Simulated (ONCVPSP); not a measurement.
## PBE ONCV dataset for Dy, scalar-relativistic all-electron reference.

ONCVPSP 4.0.1 was run on this input:

```
# ATOM AND REFERENCE CONFIGURATION
# atsym  z   nc   nv     iexc    psfile
  Dy 66.00    9    5        4      upf
#
#   n    l    f
    1    0    2.00
    2    0    2.00
    2    1    6.00
    3    0    2.00
    3    1    6.00
    3    2   10.00
    4    0    2.00
    4    1    6.00
    4    2   10.00
    4    3   10.00
    5    0    2.00
    5    1    6.00
    6    0    1.00
    6    1    1.00
#
# PSEUDOPOTENTIAL AND OPTIMIZATION
# lmax
    3
#
#   l,   rc,      ep,       ncon, nbas, qcut
    0    2.35    0.00    3    8    6.50
    1    2.10    0.00    4    8    5.40
    2    2.10    0.16    3    7    5.50
    3    1.05    0.00    4    9   13.20
#
# LOCAL POTENTIAL
# lloc, lpopt,  rc(5),   dvloc0
    4    5    0.85    6.00
#
# VANDERBILT-KLEINMAN-BYLANDER PROJECTORs
# l, nproj, debl
    0    2    0.50
    1    2    0.40
    2    2    3.20
    3    1    2.90
#
# MODEL CORE CHARGE
# icmod, fcfact, rcfact
    0    0.00    0.00
#
# LOG DERIVATIVE ANALYSIS
# epsh1, epsh2, depsh
   -3.00    5.00    0.02
#
# OUTPUT GRID
# rlmax, drl
    6.00    0.01
#
# TEST CONFIGURATIONS
# ncnf
    4
# nvcnf
#   n    l    f
    5
    4    3   10.00
    5    0    2.00
    5    1    6.00
    6    0    2.00
    6    1    0.00
#
    5
    4    3   10.00
    5    0    2.00
    5    1    6.00
    6    0    1.00
    6    1    0.00
#
    5
    4    3   10.00
    5    0    2.00
    5    1    6.00
    6    0    0.00
    6    1    0.00
#
    5
    4    3   10.00
    5    0    2.00
    5    1    6.00
    6    0    1.50
    6    1    0.00
#
```

Command:

```bash
oncvpsp.x < Dy.dat > Dy.out
```

Output (shortened: citation, most of the input echo, consistency checks and plot data are left out):

```
ONCVPSP  (Optimized Norm-Conservinng Vanderbilt PSeudopotential)
scalar-relativistic version 4.0.1

sratom123: lschfb convergence ERROR n,l,iter=   4   3   4
```

The run stopped because the all-electron bound-state solver failed for one shell.

The run took about 0.06 s on one core of a shared server CPU.
